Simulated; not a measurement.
Reactions of CH6B2S (`BSBC`).

Computed with an electronic-structure code on PBE0-D4/def2-TZVP structures; ΔE is electronic, products minus reactants. CBS: MP2 limit from def2 TZ/QZ plus the TZ coupled-cluster correction, frozen cores. This one scheme is used for every species. Functionals use def2-TZVPP. For As, Ga outer-core shells are correlated without core-valence functions, which leaves a few kJ/mol of doubt a bond. Scalar relativity is left out up to krypton. Each species was taken in one conformer, which may not be the lowest.

| reaction | ωB97M-V (eV) | CCSD(T)/CBS(def2) (eV) |
| --- | --- | --- |
| `BSBC` + `O[SiH2]F` → `CBO[SiH2]F` + `BS` | -0.74 | -0.70 |
| `BSBC` + `OCS` → `BSCO` + `CBS` | -0.44 | -0.42 |
| `BSBC` + `CB(C)S` → `CSB(C)C` + `BSB` | 0.65 | 0.63 |
| `BSBC` + `C1O[AsH][SiH2]1` → `BC1O[AsH][SiH2]1` + `CBS` | 0.45 | 0.51 |
| `BSBC` + `NCF` → `CBNCF` + `BS` | -0.70 | -0.66 |
| `BSBC` + `[OH][GaH2]` → `B[O][GaH2]` + `CBS` | -0.69 | -0.62 |
| `BSBC` + `C#CS` → `BSC#C` + `CBS` | 0.07 | 0.11 |
| `BSBC` + `CCN[SiH3]` → `BN([SiH3])CC` + `CBS` | -0.80 | -0.77 |
| `BSBC` + `O=CO` → `CBOC=O` + `BS` | -0.46 | -0.43 |
| `BSBC` + `C[SiH2]N` → `CBN[SiH2]C` + `BS` | -0.74 | -0.70 |

Largest T1 diagnostic: 0.016, for `O=CO`.

Wall-clock times of runs on species here (5 to 15 atoms): PBE0-D4/def2-TZVPP single point (24 runs), 0.55 to 10 s each; PBE0-D4/def2-TZVP vibrational analysis (20 runs), 8 s to 7.2 min each. They ran on 2 to 4 threads of various AMD EPYC, Arm Neoverse and Intel Xeon processors (where recorded). Some hosts were shared, so the times are rough. The program was a development build.
